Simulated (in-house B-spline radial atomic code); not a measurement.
# Ionising Am⁴⁺ with different functionals

Computed with a radial B-spline atomic code at the basis-set limit: four-component Dirac-Coulomb Hamiltonian, Fermi nucleus of rms radius 5.9048 fm, spin-restricted, spherical fractional occupations for the functionals, and exact exchange of hybrids averaged over the configuration. The ionisation energy is the difference of two self-consistent energies, [Rn] 5f5 → [Rn] 5f4, without Breit or QED terms; ε is the level of the shell that loses the electron (mean over j). The electron is taken from both j subshells in proportion to 2j + 1, so the result is a j average, not the step between ground levels.

```
 method                    rung  ΔSCF (eV)  -ε(5f) (eV)
  B97-1           global hybrid          ?            ?
   PBE0           global hybrid          ?            ?
LC-wPBE  range-separated hybrid      52.11        49.27
  HSE06  range-separated hybrid      52.02        46.06
```

Question: What does PBE0 give?

Answer: ΔSCF 52.07 eV, and -ε(5f) = 46.52 eV.

Question: What does B97-1 give?

Answer: ΔSCF 52.09 eV, and -ε(5f) = 46.13 eV.

Question: Among the functionals, which spreads more, the ΔSCF values or the orbital energies?

Answer: The orbital energies: ΔSCF values span about 0.08 eV and the orbital energies 3.21 eV; here energy differences depend much less on the functional than eigenvalues do.

Question: How do they compare with the NIST value?

Answer: NIST lists 50 eV ± 1.9 (tabulated theory, ground level to ground level). Errors run from +2.02 to +2.11 eV; all lie within about twice that uncertainty, so the table can't rank the methods.

Cost: 4 timed runs behind this took 3.1 to 15 s of wall time each, on one thread (processor not recorded).
